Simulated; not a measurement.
Values are calculated unless marked as measured or tabulated.
Species: the caesium ion Cs3+. Configuration: [Kr] 4d10 5p4 6s2 (not the ground configuration). Code: a radial shooting solver on a logarithmic mesh with Libxc functionals. Model: scalar-relativistic Kohn-Sham, PBE, spin-polarised, spherical densities, point nucleus; open shells are filled with parallel spins first (spin-orbit coupling, left out, can overturn this in heavy ions).

Unscreened Slater integrals over Kohn-Sham orbitals (cm^-1). They are taken over the spin-up orbitals. Empty in this configuration: 5s.

| integral | value |
|---|---|
| F0(6s,6s) | 58303 |
| F0(6s,5p) | 69971 |
| G1(6s,5p) | 6870.7 |
| F0(6s,4d) | 76763 |
| G2(6s,4d) | 3294.7 |
| F0(6s,5s) | 71354 |
| G0(6s,5s) | 4241.8 |
| F0(5p,5p) | 108490 |
| F2(5p,5p) | 59191 |
| F0(5p,4d) | 133850 |
| F2(5p,4d) | 40712 |
| G1(5p,4d) | 12429 |
| G3(5p,4d) | 12001 |
| F0(5p,5s) | 114510 |
| G1(5p,5s) | 77551 |
| F0(4d,4d) | 238380 |
| F2(4d,4d) | 121360 |
| F4(4d,4d) | 80957 |
| F0(4d,5s) | 147780 |
| G2(4d,5s) | 18097 |
| F0(5s,5s) | 122090 |

Derived for the open shells (J is the average intra-shell exchange parameter used in DFT+U). 5p: J = F2/5 = 11840 cm^-1.

Cost: the calculation behind this took 0.26 s (wall time) on one thread (processor not recorded).
